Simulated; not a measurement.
A set of 12 reactions (isomerisation), with CCSD(T)/CBS values in kJ/mol:

```tsv
reaction	ΔE
`N[SiH2]N[SiH2]N` → `N[SiH](N)N[SiH3]`	-8.5
`N=C(N)CO` → `NC1NCO1`	102.7
`C[SiH](C)[AlH][OH]` → `C[C](O)([AlH2])[SiH3]`	306.5
`FC1=CC(F)CC1` → `F[C@H]1C=CC[C@@H]1F`	7.4
`C=C=CCN` → `C#CCNC`	34.2
`C=C=CCN` → `CC(C)C#N`	-167.6
`CCOc1ccccc1` → `Cc1ccc(O)cc1C`	-49.3
`CCCCCSC` → `CCCSCCC`	-4.6
`N[SiH2][SiH](O)O` → `O[SiH](O)N[SiH3]`	-101.4
`[CH2][SiH2]OC`• → `CC[SiH]O`•	-87.0
`C/C=C1\CS1` → `C#CCCS`	36.3
`CBN(C)[SiH3]` → `CCBN[SiH3]`	-27.8
```

Gas-phase electronic energies from the program, PBE0-D4/def2-TZVP geometries. CCSD(T)/CBS adds triple-zeta CCSD(T) − MP2 to the extrapolated MP2 energy (def2 sets, frozen cores). Functionals use def2-TZVPP. B3LYP here is the variant with VWN-RPA as its local correlation; programs differ in this. Open shells (•) are unrestricted, without spin–orbit coupling. One conformer a species, not always the lowest.

(1) Give the mean, mean absolute and largest difference (level minus CCSD(T)/CBS, kJ/mol) for: r2SCAN-D4, PBE0-D4, B3LYP-D4, ωB97M-V, B2PLYP, PBE0, B3LYP, HF/def2-TZVPP, CCSD/def2-TZVPP, CCSD(T)/def2-TZVPP, HF/def2-QZVPP, SCS-MP2/def2-QZVPP, HF/CBS(def2), CCSD/CBS(def2). (An estimate is asked.)

The largest T1 diagnostic in the set is 0.013, for `N=C(N)CO` (customary mark 0.02).

CCSD(T)/CBS is a level of theory with its own doubt, and the functionals carry their triple-zeta basis error, so these figures describe this set and don't rank the functionals.

## Answers

(1) The program gave:
```
             level  mean  mean absolute  largest
         r2SCAN-D4   6.8            7.1     28.0
           PBE0-D4   5.4            8.7     29.4
          B3LYP-D4   5.4            6.7     16.2
           ωB97M-V   0.9            3.8    -10.6
            B2PLYP   2.4            2.8      7.5
              PBE0   6.1            8.6     29.9
             B3LYP   6.7            7.6     18.0
     HF/def2-TZVPP   0.4           11.3     44.1
   CCSD/def2-TZVPP  -1.1            3.1     -9.8
CCSD(T)/def2-TZVPP  -0.9            2.1     -8.7
     HF/def2-QZVPP   0.5           11.4     44.1
SCS-MP2/def2-QZVPP  -3.7            4.0    -19.1
      HF/CBS(def2)   0.5           11.4     44.1
    CCSD/CBS(def2)  -0.3            2.0      5.4
```

Wall times of runs on species here (11 to 21 atoms): PBE0-D4/def2-TZVPP single point (23 runs), 1.8 to 9.5 s each on 2 to 4 threads, plus one NVIDIA H100 GPU for 4 of the runs; B97M-V/def2-TZVPP single point (18 runs), 3 to 22 s each on 2 to 4 threads, plus one NVIDIA H100 GPU for 4 of the runs; MP2/def2-QZVPP single point (23 runs), 6 to 68 s each on 2 to 4 threads, plus one NVIDIA H100 GPU for 4 of the runs; CCSD(T)/def2-TZVPP single point (23 runs), 16 s to 33 min each on 2 to 4 threads, plus one NVIDIA H100 GPU for 4 of the runs. They ran on various AMD EPYC, Arm Neoverse and Intel Xeon processors (where recorded). Some hosts and some GPUs were shared, and the program was a development build.
